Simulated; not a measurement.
Calculated with an electronic-structure code (gas phase, PBE0-D4/def2-TZVP geometries, no zero-point term in ΔE). CCSD(T)/CBS is the MP2 limit (def2-TZVPP, def2-QZVPP) plus CCSD(T) − MP2 in def2-TZVPP, frozen cores. Double bonds are as drawn, so ΔE can hold a change between cis and trans. DFT in def2-TZVPP. B3LYP here is the variant with VWN-RPA as its local correlation; programs differ in this. HSE06 is defined as in plane-wave codes. def2 core potentials past Kr. For I outer-core shells are correlated without core-valence functions, which leaves a few kJ/mol of doubt a bond. Each species was taken in one conformer, which may not be the lowest.

`[F][Al]([F])[I]` + `C=C/C=C/C` → `C=[CH][Al]([F])[F]` + `C/C=C/I`  (formal exchange of groups at the Al–I bond)

| level | ΔE (kJ/mol) | difference from CCSD(T)/CBS |
| --- | --- | --- |
| LDA (SPW92) | 175.5 | 8.7 |
| PBE-D4 | 166.7 | -0.1 |
| revPBE-D4 | 166.4 | -0.4 |
| BLYP-D4 | 159.2 | -7.6 |
| r2SCAN-D4 | 176.0 | 9.2 |
| B97M-V | 172.4 | 5.6 |
| PBE0-D4 | 174.1 | 7.3 |
| B3LYP-D4 | 166.7 | -0.1 |
| r2SCANh-D4 | 177.6 | 10.8 |
| r2SCAN0-D4 | 180.0 | 13.2 |
| HSE06-D4 | 174.4 | 7.6 |
| BHLYP-D4 | 175.6 | 8.8 |
| CAM-B3LYP-D4 | 168.0 | 1.2 |
| ωB97X-V | 165.7 | -1.1 |
| B2PLYP | 167.1 | 0.3 |
| PBE-QIDH | 175.9 | 9.1 |
| PBE | 166.7 | -0.1 |
| revPBE | 163.9 | -2.9 |
| BLYP | 159.3 | -7.5 |
| r2SCAN | 175.8 | 9.0 |
| PBE0 | 174.1 | 7.3 |
| B3LYP | 166.9 | 0.1 |
| r2SCANh | 177.4 | 10.6 |
| r2SCAN0 | 179.9 | 13.1 |
| HSE06 | 174.3 | 7.5 |
| BHLYP | 175.6 | 8.8 |
| LC-ωPBE | 169.6 | 2.8 |
| HF/def2-SVP | 189.0 | 22.2 |
| CCSD/def2-SVP | 179.6 | 12.8 |
| CCSD(T)/def2-SVP | 178.8 | 12.0 |
| HF/def2-TZVPP | 182.7 | 15.9 |
| MP2/def2-TZVPP | 168.6 | 1.8 |
| SCS-MP2/def2-TZVPP | 164.2 | -2.6 |
| CCSD/def2-TZVPP | 165.3 | -1.5 |
| CCSD(T)/def2-TZVPP | 163.1 | -3.7 |
| MP2/def2-QZVPP | 170.8 | 4.0 |
| SCS-MP2/def2-QZVPP | 166.5 | -0.3 |
| HF/CBS(def2) | 182.9 | 16.1 |
| MP2/CBS(def2) | 172.3 | 5.5 |
| CCSD/CBS(def2) | 169.0 | 2.2 |
| CCSD(T)/CBS | 166.8 | 0 |

Task: What do rigid-rotor, harmonic-oscillator terms from PBE0-D4/def2-TZVP frequencies (298.15 K, 1 bar) make of the CCSD(T)/CBS value? (An estimate is asked.)

Result: Computed: ΔZPE = -5.7 kJ/mol, ΔH = +162.3 kJ/mol, ΔS = 16 J/(mol·K), ΔG = +157.6 kJ/mol.

Largest T1 diagnostic among the species: 0.013.

From PBE to PBE0 (25 % exact exchange), in def2-TZVPP and without D4, ΔE moves by +7.4 kJ/mol. In def2-TZVPP, CCSD(T) changes the Hartree–Fock value by −19.6 kJ/mol (the triples alone add −2.2 kJ/mol) and MP2 changes it by −14.1 kJ/mol. Leaving LDA and LC-ωPBE aside and taking each functional with its dispersion term where it has one, the values spread over 20.8 kJ/mol, from BLYP-D4 to r2SCAN0-D4. LDA lies +8.8 kJ/mol from PBE without D4.

CCSD(T)/CBS has its own doubt, a few kJ/mol and more with outer-core shells, so smaller differences from it don't rank the levels.

Wall times of runs on species here (4 to 13 atoms): BLYP-D4/def2-TZVPP single point (4 runs), 1.2 to 2 s each on 2 to 4 threads; PBE0-D4/def2-TZVPP single point (4 runs), 1.7 to 3 s each on 2 to 4 threads; HSE06-D4/def2-TZVPP single point, 3.3 s on 2 threads; r2SCANh-D4/def2-TZVPP single point (4 runs), 3 to 5.5 s each on 2 to 4 threads; B97M-V/def2-TZVPP single point (4 runs), 3.7 to 8.5 s each on 2 to 4 threads; CCSD(T)/def2-TZVPP single point (4 runs), 1.9 s to 2.5 min each on 2 to 4 threads, plus one NVIDIA H100 GPU for one of the runs. They ran on AMD EPYC 7R13 or Arm Neoverse V1 (where recorded). Some hosts and some GPUs were shared, so the times are rough. The program was a development build.
